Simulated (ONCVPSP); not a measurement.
**rhenium: ONCV pseudisation with PBE, scalar-relativistic reference atom.**

```
Element                 : rhenium (Re)
Generator               : ONCVPSP 4.0.1
Type                    : optimised norm-conserving Vanderbilt (ONCV)
Functional              : PBE
Relativity              : scalar-relativistic
Frozen core             : [Kr] 4d10 4f14 5s2
Valence charge          : 13
Reference configuration : 5p6 5d5 6s1 6p1
Partial waves           : 6s: rc 2.05 bohr, ncon 4, nbas 7, qcut 3.8 1/bohr, 2 projectors, debl 3 Ha; 5p+6p: rc 1.75 bohr, ncon 5, nbas 9, qcut 7.9 1/bohr, 2 projectors; 5d: rc 1.60 bohr, ncon 4, nbas 6, qcut 6.2 1/bohr, 2 projectors, debl 1.2 Ha
Local potential         : polynomial inside 1.10 bohr (lpopt 5, dvloc0 0 Ha)
Core correction         : Teter function, fcfact 5, rcfact 1.6
```

All-electron outer shells of the reference configuration (PBE, scalar-relativistic, ld1.x):

```json
{"shell": "5s", "level (eV)": "-86.95", "outermost node (bohr)": "0.52", "outermost maximum (bohr)": "0.93"}
{"shell": "5p", "level (eV)": "-48.72", "outermost node (bohr)": "0.56", "outermost maximum (bohr)": "1.06"}
{"shell": "4f", "level (eV)": "-44.00", "outermost node (bohr)": "–", "outermost maximum (bohr)": "0.41"}
{"shell": "6s", "level (eV)": "-7.07", "outermost node (bohr)": "1.24", "outermost maximum (bohr)": "2.51"}
{"shell": "5d", "level (eV)": "-6.90", "outermost node (bohr)": "0.62", "outermost maximum (bohr)": "1.41"}
{"shell": "6p", "level (eV)": "-2.12", "outermost node (bohr)": "1.48", "outermost maximum (bohr)": "3.52"}
```

Q: Does the generator finish with these settings?

A: No. ONCVPSP 4.0.1 stopped with "test_data: must have ncon+3 <= nbas <= ncon+5, l= 2": the input breaks a rule of the program on the basis size: nbas must lie between ncon + 3 and ncon + 5.

The ONCVPSP run behind this lasted 0.01 s of wall time on one thread (processor not recorded).
